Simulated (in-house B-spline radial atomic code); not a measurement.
Results of a calculation; reference values are marked as such.
# Extrapolating the RPA correlation energy in partial waves: the nobelium ion No²⁺

All-electron RPA on Hartree-Fock orbitals from a B-spline radial code for spherical atoms, scalar-relativistic (spin-free one-electron X2C), finite nucleus, configuration [Rn] 5f14. Without the two-electron picture change, the correlation of inner shells comes somewhat too large for so heavy an element. With empty states up to angular momentum L the sums are:

```tsv
L	E_c(L) (hartree)
5	-7.716795
6	-8.313926
7	-8.637966
8	-8.827138
9	-8.939776
```

For large l each further wave adds A/(l + 1/2)⁴, because the basis must build the cusp where two electrons meet.

Problem. Estimate the limit from L = 8 and L = 9.

Solution. Wave 9 adds -0.112638, against a sum of (l + 1/2)⁻⁴ of 1.22774e-04, so A = -917.44. The sum over l > 9 is ζ(4, 10.5) = 3.3168e-04, close to 1/(3 × 10³) = 3.3333e-04. The tail is -0.304299 and the limit -9.24407 hartree.

Problem. How good is the estimate?

Solution. A run to L = 11 sums to -9.05480 and extrapolates to -9.20574 hartree, 16.78 millihartree from the run before, so it has not settled and is itself too deep. The estimate differs from that by -38.33 millihartree, while the bare sum at L = 9 misses 266.0 millihartree (2.9 %).

Run times: 7 timed runs behind this needed 7.1 to 13 s of wall time each (median 10 s), on one thread (processor not recorded).
